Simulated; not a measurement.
C$_{5}$H$_{12}$Si, charge -1, doublet, at a GFN2-xTB geometry (a state made from the parent by changing its charge; the spin is typed, not shown lowest) (a gas-phase anion, which may not be bound at this level). Base run: HF/6-31G* in the program.

Input for the program:
Input:
```yaml
crystal:
  periodic: [false, false, false]
  atoms:
    - {symbol: C, position_ang: [2.16003671, -0.84148380, 1.28348992]}
    - {symbol: C, position_ang: [1.48553002, 0.21229236, 0.65084664]}
    - {symbol: Si, position_ang: [-0.14889855, 0.14298310, -0.14429729]}
    - {symbol: C, position_ang: [-0.69079915, 1.88714466, -0.74397338]}
    - {symbol: C, position_ang: [-1.54961750, -0.52819582, 1.03218291]}
    - {symbol: C, position_ang: [-0.57164655, -0.99674437, -1.69937455]}
    - {symbol: H, position_ang: [3.15184816, -0.71769966, 1.69563799]}
    - {symbol: H, position_ang: [1.65710004, -1.76847569, 1.51246684]}
    - {symbol: H, position_ang: [2.09272032, 1.09805367, 0.46627116]}
    - {symbol: H, position_ang: [-1.69005540, 2.14042272, -0.39585800]}
    - {symbol: H, position_ang: [-0.69828317, 1.95522380, -1.82938107]}
    - {symbol: H, position_ang: [-0.01535944, 2.65221175, -0.37399035]}
    - {symbol: H, position_ang: [-1.69346264, 0.11056415, 1.90207867]}
    - {symbol: H, position_ang: [-2.51593616, -0.63584450, 0.53865174]}
    - {symbol: H, position_ang: [-1.26598848, -1.51058701, 1.40297596]}
    - {symbol: H, position_ang: [0.03198809, -0.73622798, -2.56926471]}
    - {symbol: H, position_ang: [-0.35240392, -2.03731939, -1.46279137]}
    - {symbol: H, position_ang: [-1.61860908, -0.95016349, -2.00566385]}
basis:
  gaussian:
    orbitals: 6-31G*
hamiltonian:
  xc: hf
total_charge: -1
magnetization: {spin_polarized: true, initial_magnetization: 1}
```

Each row names what was changed in the base input (with any setting that the change needs).

```
change                             ΔE vs base (kcal/mol)  <S^2>
---------------------------------  ---------------------  -----
base                                               0.000  0.767
charge = -1; multiplicity = 6                      305.3  8.779
charge = 0; multiplicity = 3                       13.05  2.018
charge = -2; multiplicity = 1                      209.6  0.000
charge = 1; multiplicity = 2                       152.4  0.758
reference = restricted open-shell                   3.04  0.750
charge = -1; multiplicity = 4                      121.2  3.770
charge = 0; multiplicity = 1                      -42.14  0.000
```

All states are at the same geometry, so the differences are vertical. Another spin state of an ion may lie lower. Anions depend strongly on diffuse functions, and one that lies above the neutral species isn't bound at this level. A row whose <S^2> is well above S(S+1) is a mixture of spin states.
